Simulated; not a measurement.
Born–Oppenheimer molecular dynamics of BClFH2N (6 atoms, charge 0, multiplicity 1). It starts from a relaxed structure.

All numbers below come from an electronic-structure code, RKS B3LYP-D4/def2-SVP.

| Property | Result |
| --- | --- |
| ensemble | NVT, Nosé–Hoover chain |
| time step | 0.25 fs |
| steps asked | 300 |
| set temperature | 300 K |
| thermostat | time constant 100 fs, chain length 3 (defaults) |
| temperature schedule | 75 steps to 300 K, then 225 steps to 900 K |
| seed | 782865 |

Frames 5 fs apart, positions in Å, forces in eV/Å.

Velocities at 2.5 fs (Å/ps):

```
B -2.74 -4.11 -8.10
Cl 0.26 -0.27 2.29
N 0.76 2.08 -1.43
H -4.61 -4.35 15.35
H 9.89 2.49 1.91
F 0.23 1.41 0.47
```

```xyz
6
Properties=species:S:1:pos:R:3:forces:R:3 time_fs=2.5 energy_less_start_eV=0.068 T=169
B 0.073 0.034 -0.034 0.21 -0.01 0.54
Cl -0.035 -0.613 1.642 0.02 0.07 -0.36
N 1.283 0.009 -0.720 -0.84 1.00 -1.98
H 2.090 -0.389 -0.311 1.06 -0.43 0.32
H 1.390 0.400 -1.697 -0.14 -0.69 1.68
F -1.011 0.580 -0.557 -0.31 0.07 -0.20
6
Properties=species:S:1:pos:R:3:forces:R:3 time_fs=7.5 energy_less_start_eV=0.106 T=96
B 0.063 0.013 -0.066 0.44 0.12 1.18
Cl -0.034 -0.614 1.652 0.03 0.13 -0.87
N 1.285 0.020 -0.730 0.34 -1.42 2.41
H 2.095 -0.410 -0.254 -0.58 0.43 -0.63
H 1.439 0.383 -1.623 0.29 0.69 -1.74
F -1.013 0.588 -0.556 -0.51 0.04 -0.35
6
Properties=species:S:1:pos:R:3:forces:R:3 time_fs=12.5 energy_less_start_eV=0.112 T=85
B 0.061 -0.004 -0.072 0.00 0.61 1.00
Cl -0.032 -0.614 1.656 0.02 0.10 -0.99
N 1.289 0.019 -0.725 0.01 0.32 -1.32
H 2.082 -0.393 -0.274 0.53 -0.22 0.17
H 1.500 0.413 -1.672 -0.55 -0.50 1.27
F -1.020 0.595 -0.560 -0.01 -0.30 -0.14
6
Properties=species:S:1:pos:R:3:forces:R:3 time_fs=17.5 energy_less_start_eV=0.078 T=150
B 0.061 -0.008 -0.057 0.04 0.88 0.37
Cl -0.030 -0.614 1.653 -0.03 0.04 -0.80
N 1.294 0.016 -0.726 -0.14 -0.79 1.16
H 2.121 -0.392 -0.292 -0.24 0.08 -0.08
H 1.480 0.409 -1.621 -0.14 0.38 -0.81
F -1.028 0.600 -0.565 0.52 -0.59 0.14
6
Properties=species:S:1:pos:R:3:forces:R:3 time_fs=22.5 energy_less_start_eV=0.042 T=222
B 0.061 0.007 -0.033 0.25 0.69 -0.15
Cl -0.029 -0.613 1.645 -0.11 -0.02 -0.35
N 1.295 0.005 -0.716 -0.33 0.05 -0.17
H 2.146 -0.389 -0.314 -0.34 0.14 -0.15
H 1.413 0.438 -1.641 -0.11 -0.31 0.56
F -1.029 0.596 -0.569 0.65 -0.55 0.27
6
Properties=species:S:1:pos:R:3:forces:R:3 time_fs=27.5 energy_less_start_eV=0.028 T=252
B 0.067 0.036 -0.012 0.29 0.12 -0.21
Cl -0.028 -0.613 1.635 -0.17 -0.06 0.12
N 1.287 -0.007 -0.704 -1.37 0.66 -0.58
H 2.140 -0.376 -0.345 0.59 -0.25 0.25
H 1.324 0.439 -1.622 0.24 -0.24 0.22
F -1.023 0.587 -0.569 0.41 -0.23 0.20
6
Properties=species:S:1:pos:R:3:forces:R:3 time_fs=32.5 energy_less_start_eV=0.055 T=203
B 0.078 0.069 0.006 -0.21 -0.41 0.09
Cl -0.029 -0.612 1.625 -0.17 -0.07 0.52
N 1.263 -0.013 -0.696 1.31 -0.21 0.16
H 2.172 -0.380 -0.358 -1.10 0.38 -0.24
H 1.292 0.412 -1.604 0.22 0.15 -0.59
F -1.012 0.574 -0.567 -0.04 0.16 0.05
6
Properties=species:S:1:pos:R:3:forces:R:3 time_fs=37.5 energy_less_start_eV=0.106 T=109
B 0.086 0.093 0.025 -0.35 -0.61 -0.22
Cl -0.030 -0.613 1.619 -0.14 -0.10 0.86
N 1.250 -0.016 -0.694 -0.28 1.32 -2.31
H 2.107 -0.359 -0.367 1.34 -0.61 0.69
H 1.307 0.385 -1.653 -0.08 -0.45 1.01
F -1.000 0.563 -0.564 -0.49 0.46 -0.04
6
Properties=species:S:1:pos:R:3:forces:R:3 time_fs=42.5 energy_less_start_eV=0.127 T=69
B 0.087 0.104 0.038 0.12 -0.67 -0.88
Cl -0.033 -0.614 1.618 -0.09 -0.12 1.00
N 1.246 -0.008 -0.712 1.79 -0.86 1.99
H 2.131 -0.390 -0.305 -1.18 0.53 -0.63
H 1.318 0.325 -1.633 0.13 0.54 -1.44
F -0.995 0.558 -0.562 -0.77 0.58 -0.04
6
Properties=species:S:1:pos:R:3:forces:R:3 time_fs=47.5 energy_less_start_eV=0.119 T=88
B 0.090 0.100 0.032 0.15 -0.54 -1.12
Cl -0.035 -0.615 1.624 0.00 -0.02 0.71
N 1.260 -0.003 -0.719 -0.90 1.07 -1.55
H 2.067 -0.379 -0.303 1.42 -0.55 0.36
H 1.339 0.305 -1.721 -0.11 -0.42 1.55
F -1.000 0.559 -0.560 -0.56 0.46 0.04
6
Properties=species:S:1:pos:R:3:forces:R:3 time_fs=52.5 energy_less_start_eV=0.070 T=188
B 0.095 0.084 0.004 -0.28 -0.43 -0.27
Cl -0.039 -0.617 1.635 0.09 0.17 0.04
N 1.274 0.009 -0.731 1.04 -0.95 2.42
H 2.128 -0.405 -0.309 -0.88 0.46 -0.54
H 1.353 0.258 -1.673 0.10 0.56 -1.70
F -1.011 0.567 -0.557 -0.07 0.19 0.06
6
Properties=species:S:1:pos:R:3:forces:R:3 time_fs=57.5 energy_less_start_eV=0.055 T=225
B 0.095 0.059 -0.032 -0.53 -0.19 0.63
Cl -0.041 -0.618 1.646 0.15 0.27 -0.57
N 1.296 0.016 -0.727 -0.22 0.48 -1.76
H 2.135 -0.398 -0.372 0.38 -0.25 0.33
H 1.366 0.268 -1.741 -0.20 -0.19 1.37
F -1.023 0.577 -0.554 0.42 -0.11 0.00
```

Of the whole run (75 fs, mean temperature of the second half 153 K): The conserved energy stayed within 0.082 meV per atom of its start (net change 0.054 meV per atom), so the integration is sound. The schedule's set-point averaged 700 K over the second half and the system 153 K, so it lags behind the ramp. A run of 0.075 ps of so small a system gives no equilibrium averages.

The run took 7.4 min on 1 thread of Intel(R) Xeon(R) Platinum 8488C (Sapphire Rapids), on a shared host, peak memory 0.14 GiB.
